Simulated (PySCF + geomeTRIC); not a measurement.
Species: C2H8OSi, SMILES `OCC[SiH3]` (H–O–C–C torsion -62°, O–C–C–Si torsion -49°) (charge 0, multiplicity 1).

Give a relaxed geometry from r2SCAN-D4/def2-TZVP (PySCF + geomeTRIC).

Several could match; the one computed here: the end point of this relaxation, one of several conformers (outside a Z-matrix the atoms follow the SMILES, hydrogens last).
Z-matrix (Å, degrees):
```
C
H 1 1.0962
H 1 1.0976 2 106.03
C 1 1.5254 2 109.63 3 -119.10
H 4 1.0927 1 110.08 2 -53.68
H 4 1.0992 5 107.50 1 -120.97
O 4 1.4257 5 105.00 6 -117.79
H 7 0.9647 4 107.87 5 178.13
Si 1 1.8859 2 109.32 3 117.34
H 9 1.4844 1 111.86 2 -162.49
H 9 1.4861 10 109.27 1 121.98
H 9 1.4882 10 107.71 11 117.78
```
